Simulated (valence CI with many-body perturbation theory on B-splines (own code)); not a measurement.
## E1 line list for Lv CII

Level of theory: relativistic CI+MBPT: five valence electrons over a frozen Dirac-Fock core [Ne], a basis of 11 s, 11 p, 10 d, 8 f, 5 g, 2 h functions for each j, with the one-electron correlation potential Σ1 (screened to all orders), the two-electron term Σ2, the three-electron term Σ3, Breit, model QED; selected single and double excitations, second order for the rest, scaled by the run's own slope (own B-spline code, finite nucleus).

The last digits are not significant, and no measured levels were compared; by estimate large intervals hold to a few tenths of a per cent, small ones and those within an open d or f shell to about a per cent. Among the levels kept, up to 4100 cm⁻¹ of a level comes from second order outside the variational space, and about a tenth of that is noise between levels of different J, which matters for small intervals. The start configuration was taken from a lighter ion of the sequence.

Lines 1 to 50 of 523 in falling wavelength, among levels below 73200 × 10³ cm⁻¹, chosen from the strongest by gf and those to the six lowest levels. Wavelengths and rates use the calculated energies. Electric multipoles are in the length gauge with retardation, E1 and E2 with the static RPA response of the core. Weak lines are less certain than strong ones. Lines between different terms over intervals too small for the method are left out, as are lines whose strength nearly cancels. The highest levels of a list are the least certain.

Levels are named by their leading jj configuration (3d3/2^4 stands for four electrons in 3d with j = 3/2), which in mixed levels can hold well under half, so a name can repeat and another be missing. Letters in brackets count levels of one name in rising energy.

| λ vac (Å) | Upper | Lower | A (s⁻¹) | S (a.u.) with core polarisation | S without |
| --- | --- | --- | --- | --- | --- |
| 53.96 | (3s^2 3p1/2^2 4f7/2) J=7/2 | (3s^2 3p1/2^2 4d5/2) J=5/2 | 1.28e+11 | 7.96e-02 | 7.97e-02 |
| 38.72 | (3s 3p1/2 3p3/2^2 3d5/2) J=11/2 | (3s^2 3p3/2^2 3d5/2) J=9/2 | 4.73e+10 | 1.63e-02 | 1.64e-02 |
| 38.07 | (3s 3p1/2 3p3/2^2 3d5/2) J=9/2 [b] | (3s^2 3p3/2^2 3d5/2) J=7/2 | 4.80e+10 | 1.31e-02 | 1.32e-02 |
| 37.95 | (3s 3p1/2^2 3p3/2^2) J=5/2 | (3s^2 3p1/2 3p3/2^2) J=5/2 | 2.63e+10 | 4.26e-03 | 4.31e-03 |
| 36.60 | (3s 3p1/2^2 3p3/2^2) J=3/2 | (3s^2 3p1/2 3p3/2^2) J=1/2 | 1.39e+08 | 1.34e-05 | 1.36e-05 |
| 36.51 | (3s 3p1/2^2 3p3/2 3d5/2) J=9/2 | (3s^2 3p1/2 3p3/2 3d5/2) J=7/2 [a] | 6.05e+10 | 1.45e-02 | 1.47e-02 |
| 36.27 | (3s 3p1/2^2 3d5/2^2) J=9/2 | (3s^2 3p1/2 3d5/2^2) J=7/2 | 7.55e+10 | 1.78e-02 | 1.80e-02 |
| 36.20 | (3s 3p1/2^2 3p3/2^2) J=5/2 | (3s^2 3p1/2 3p3/2^2) J=3/2 | 4.70e+10 | 6.60e-03 | 6.68e-03 |
| 35.40 | (3s 3p1/2^2 3p3/2^2) J=1/2 | (3s^2 3p1/2 3p3/2^2) J=1/2 | 7.83e+10 | 3.43e-03 | 3.47e-03 |
| 33.75 | (3s^2 3p1/2 3p3/2 3d3/2) J=1/2 [a] | (3s^2 3p1/2 3p3/2^2) J=1/2 | 3.03e+10 | 1.15e-03 | 1.16e-03 |
| 33.70 | (3s^2 3p1/2 3p3/2 3d3/2) J=3/2 [a] | (3s^2 3p1/2 3p3/2^2) J=1/2 | 9.67e+09 | 7.30e-04 | 7.36e-04 |
| 33.64 | (3s 3p1/2^2 3p3/2^2) J=3/2 | (3s^2 3p1/2 3p3/2^2) J=5/2 | 5.96e+10 | 4.48e-03 | 4.53e-03 |
| 33.01 | (3s 3p1/2^2 3d3/2 3d5/2) J=7/2 [b] | (3s^2 3p1/2 3d3/2 3d5/2) J=9/2 | 9.90e+10 | 1.41e-02 | 1.42e-02 |
| 32.97 | (3s 3p1/2^2 3d5/2^2) J=7/2 | (3s^2 3p1/2 3d5/2^2) J=9/2 | 1.07e+11 | 1.51e-02 | 1.53e-02 |
| 32.72 | (3s 3p1/2 3p3/2^2 3d5/2) J=9/2 [c] | (3s^2 3p3/2^2 3d5/2) J=9/2 | 6.75e+10 | 1.17e-02 | 1.18e-02 |
| 32.61 | (3s^2 3p1/2^2 4f5/2) J=5/2 | (3s^2 3p1/2^2 4d3/2) J=3/2 | 5.34e+11 | 5.48e-02 | 5.49e-02 |
| 32.25 | (3s 3p1/2^2 3p3/2^2) J=3/2 | (3s^2 3p1/2 3p3/2^2) J=3/2 | 4.63e+10 | 3.07e-03 | 3.10e-03 |
| 32.02 | (3s^2 3p1/2 3p3/2 3d3/2) J=5/2 [a] | (3s^2 3p1/2 3p3/2^2) J=5/2 | 2.71e+10 | 2.64e-03 | 2.66e-03 |
| 31.75 | (3s 3p1/2^2 3p3/2 3d5/2) J=7/2 [b] | (3s^2 3p1/2 3p3/2 3d5/2) J=9/2 | 9.35e+10 | 1.18e-02 | 1.19e-02 |
| 31.17 | (3s^2 3p1/2 3p3/2 3d3/2) J=3/2 [a] | (3s^2 3p1/2 3p3/2^2) J=5/2 | 7.34e+10 | 4.39e-03 | 4.44e-03 |
| 30.76 | (3s^2 3p1/2 3p3/2 3d3/2) J=5/2 [a] | (3s^2 3p1/2 3p3/2^2) J=3/2 | 1.51e+09 | 1.30e-04 | 1.32e-04 |
| 30.69 | (3p1/2^2 3p3/2^2 3d3/2) J=7/2 | (3s 3p1/2 3p3/2^2 3d3/2) J=9/2 | 1.89e+11 | 2.16e-02 | 2.18e-02 |
| 30.58 | (3s^2 3p1/2 3p3/2 3d3/2) J=7/2 | (3s^2 3p1/2 3p3/2^2) J=5/2 | 8.84e+09 | 9.97e-04 | 1.01e-03 |
| 30.51 | (3p1/2^2 3p3/2 3d3/2^2) J=7/2 | (3s 3p1/2 3p3/2 3d3/2^2) J=9/2 | 1.70e+11 | 1.91e-02 | 1.93e-02 |
| 30.41 | (3p1/2^2 3p3/2 3d3/2^2) J=5/2 | (3p1/2^2 3p3/2^2 3d3/2) J=7/2 | 1.63e+11 | 1.36e-02 | 1.37e-02 |
| 30.02 | (3s^2 3p1/2 3p3/2 3d3/2) J=1/2 [a] | (3s^2 3p1/2 3p3/2^2) J=3/2 | 1.73e+10 | 4.61e-04 | 4.65e-04 |
| 29.97 | (3s^2 3p1/2 3p3/2 3d3/2) J=3/2 [a] | (3s^2 3p1/2 3p3/2^2) J=3/2 | 2.75e+08 | 1.46e-05 | 1.45e-05 |
| 29.85 | (3s^2 3p1/2^2 3d3/2) J=3/2 | (3s^2 3p1/2^2 3p3/2) J=3/2 | 3.61e+10 | 1.90e-03 | 1.91e-03 |
| 28.32 | (3s^2 3p1/2^2 4d5/2) J=5/2 | (3s^2 3p1/2^2 4p3/2) J=3/2 | 1.32e+12 | 8.87e-02 | 8.88e-02 |
| 26.55 | (3s^2 3p1/2 3p3/2 3d3/2) J=1/2 [b] | (3s^2 3p1/2 3p3/2^2) J=1/2 | 4.28e+09 | 7.90e-05 | 8.04e-05 |
| 26.30 | (3s^2 3p1/2 3p3/2 3d3/2) J=5/2 [b] | (3s^2 3p1/2 3p3/2^2) J=5/2 | 8.11e+09 | 4.37e-04 | 4.41e-04 |
| 26.20 | (3s^2 3p1/2 3p3/2 3d3/2) J=3/2 [b] | (3s^2 3p1/2 3p3/2^2) J=1/2 | 5.61e+09 | 1.99e-04 | 2.01e-04 |
| 25.45 | (3s^2 3p1/2 3p3/2 3d3/2) J=5/2 [b] | (3s^2 3p1/2 3p3/2^2) J=3/2 | 4.70e+09 | 2.29e-04 | 2.31e-04 |
| 24.64 | (3s^2 3p1/2 3p3/2 3d3/2) J=3/2 [b] | (3s^2 3p1/2 3p3/2^2) J=5/2 | 8.82e+09 | 2.61e-04 | 2.65e-04 |
| 24.18 | (3s^2 3p1/2 3p3/2 3d3/2) J=1/2 [b] | (3s^2 3p1/2 3p3/2^2) J=3/2 | 2.72e+10 | 3.80e-04 | 3.84e-04 |
| 23.89 | (3s^2 3p1/2 3p3/2 3d3/2) J=3/2 [b] | (3s^2 3p1/2 3p3/2^2) J=3/2 | 5.97e+08 | 1.61e-05 | 1.65e-05 |
| 13.01 | (3s 3p1/2^2 3d5/2^2) J=7/2 | (3s^2 3p1/2 3d3/2 3d5/2) J=5/2 [b] | 7.72e+11 | 6.71e-03 | 6.76e-03 |
| 12.12 | (3s^2 3p1/2 3p3/2 3d5/2) J=3/2 [a] | (3s^2 3p1/2 3p3/2^2) J=1/2 | 1.79e+10 | 6.32e-05 | 6.36e-05 |
| 12.08 | (3s 3p1/2^2 3d3/2 3d5/2) J=7/2 [b] | (3s^2 3p1/2 3d3/2^2) J=5/2 | 1.55e+12 | 1.08e-02 | 1.09e-02 |
| 12.07 | (3s^2 3p1/2 3p3/2 3d5/2) J=7/2 [a] | (3s^2 3p1/2 3p3/2^2) J=5/2 | 9.90e+09 | 6.87e-05 | 6.91e-05 |
| 11.92 | (3s 3p1/2^2 3d5/2^2) J=5/2 | (3s 3p1/2^2 3p3/2 3d5/2) J=3/2 [b] | 1.29e+12 | 6.45e-03 | 6.49e-03 |
| 11.91 | (3s 3p1/2^2 3d5/2^2) J=9/2 | (3s 3p1/2^2 3p3/2 3d5/2) J=7/2 [b] | 9.17e+11 | 7.64e-03 | 7.69e-03 |
| 11.88 | (3s 3p1/2^2 3d5/2^2) J=7/2 | (3s^2 3p1/2 3d3/2 3d5/2) J=5/2 [a] | 1.43e+12 | 9.47e-03 | 9.53e-03 |
| 11.85 | (3s^2 3p1/2 3d5/2^2) J=3/2 | (3s^2 3p1/2 3p3/2 3d5/2) J=1/2 | 2.01e+12 | 6.59e-03 | 6.64e-03 |
| 11.79 | (3s^2 3p3/2 3d3/2 3d5/2) J=9/2 [a] | (3s^2 3p3/2^2 3d3/2) J=7/2 | 5.80e+11 | 4.70e-03 | 4.73e-03 |
| 11.78 | (3s^2 3p1/2 3p3/2 3d5/2) J=3/2 [a] | (3s^2 3p1/2 3p3/2^2) J=5/2 | 2.98e+11 | 9.62e-04 | 9.69e-04 |
| 11.77 | (3s^2 3p1/2 3d5/2^2) J=9/2 | (3s^2 3p1/2 3p3/2 3d5/2) J=7/2 [b] | 5.98e+12 | 4.82e-02 | 4.85e-02 |
| 11.77 | (3s^2 3p1/2 3d5/2^2) J=7/2 | (3s^2 3p1/2 3p3/2 3d5/2) J=5/2 [b] | 6.07e+12 | 3.91e-02 | 3.94e-02 |
| 11.77 | (3s^2 3p1/2 3d5/2^2) J=5/2 | (3s^2 3p1/2 3p3/2 3d5/2) J=3/2 [b] | 2.35e+12 | 1.13e-02 | 1.14e-02 |
| 11.75 | (3s 3p1/2^2 3p3/2 3d5/2) J=3/2 [a] | (3s 3p1/2^2 3p3/2^2) J=3/2 | 1.40e+12 | 4.48e-03 | 4.51e-03 |

Run time: the calculation behind this took 2.7 min on one thread of Arm Neoverse V2. The host was shared with other jobs.
